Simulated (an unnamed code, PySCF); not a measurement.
C3H4N2, SMILES c1c[nH]nc1 (connectivity only; charge and spin as stated), charge +1, multiplicity 2. Atoms are numbered in the order given.

```xyz
9

C      0.1003     1.1928     0.1356
C      1.1673     0.2681    -0.0731
N      0.7130    -0.9546    -0.1850
N     -0.6723    -0.8612    -0.0516
C     -1.0974     0.3552     0.1369
H      0.1384     2.2768     0.2669
H      2.2374     0.4732    -0.1418
H     -1.2226    -1.7217    -0.1101
H     -2.1505     0.6222     0.2627
```
Charge +1, spin multiplicity 2.

The structure is a stationary point at ωB97X-D3(BJ)/def2-SVP. The spin state was assumed, not searched.

Two levels are set side by side: PBE-D3(BJ)/def2-SVP (unnamed code) and ωB97X-D3(BJ)/def2-SVP (PySCF). Each level has its own optimised geometry; the coordinates shown are those of the second. Differences are taken from unrounded values.

```
quantity              ωB97X-D3(BJ)  PBE-D3(BJ)  PBE-D3(BJ) minus ωB97X-D3(BJ)
--------------------  ------------  ----------  -----------------------------
mean bond length (Å)         1.244       1.253                          0.009
bond C1–C2 (Å)               1.427       1.427                         -0.001
bond C1–C5 (Å)               1.462       1.470                          0.008
bond C2–N3 (Å)               1.309       1.325                          0.016
bond N3–N4 (Å)               1.395       1.409                          0.014
bond N4–C5 (Å)               1.302       1.313                          0.011
bond C1–H6 (Å)               1.093       1.100                          0.007
bond C2–H7 (Å)               1.092       1.099                          0.007
bond N4–H8 (Å)               1.023       1.031                          0.008
bond C5–H9 (Å)               1.094       1.101                          0.007
```

GGA bonds tend to be longer and softer than those of functionals with exact exchange. Differences between two approximate levels are no errors against the true value.
